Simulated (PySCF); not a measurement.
Problem. Write Cartesian coordinates for Cu(SMe2)(SiH3), `C[S](C)->[Cu][SiH3]` as optimised with PBE0-D3(BJ)/def2-SVP. (Singlet state.)

Solution. 
```
atom  x, y, z in Å
Cu1   -0.7925   -0.1952   -0.8781
S2    -0.6800   -0.1703    1.4061
C3     0.0907    1.4379    1.7020
C4     0.7157   -1.2770    1.7141
H5     0.9584    1.5872    1.0449
H6     0.3879    1.5210    2.7571
H7    -0.6670    2.2000    1.4789
H8     1.5637   -1.0358    1.0587
H9     1.0146   -1.2158    2.7701
H10    0.3679   -2.2953    1.4949
Si11  -0.7527   -0.1599   -3.1529
H12    0.5861    0.1884   -3.7576
H13   -1.6974    0.8368   -3.7789
H14   -1.1150   -1.4658   -3.8162
```

Any rigid rotation of these coordinates is as good. Atoms count from 1 in this order. Si11 (silicon bonded to Cu and 3 H) is distorted tetrahedral (angles from 103.7° to 115.0°). S2 (sulfur bonded to 2 C and Cu) is pyramidal (angles 101.6°, 101.2° and 100.8°, sum 303.6°, 0.88 Å off the plane of its three neighbours).

Bonds between heavy atoms (Å): Cu1–S2 2.287, Cu1–Si11 2.275, S2–C3 1.808, S2–C4 1.808.

Computed, not measured: PySCF 2.14.0, PBE0-D3(BJ)/def2-SVP geometry optimisation, gas phase.

Point group: near Cs, missed by 0.08 Å at most; the miss may be what the optimiser left on a soft mode. Not checked by PBE0-D3(BJ)/def2-SVP frequencies.

On one thread of an Arm Neoverse V1, shared host with 32 logical CPUs at a one-minute load of 25, this took 94 s and 0.53 GiB of memory at its peak. This is the geometry optimisation.
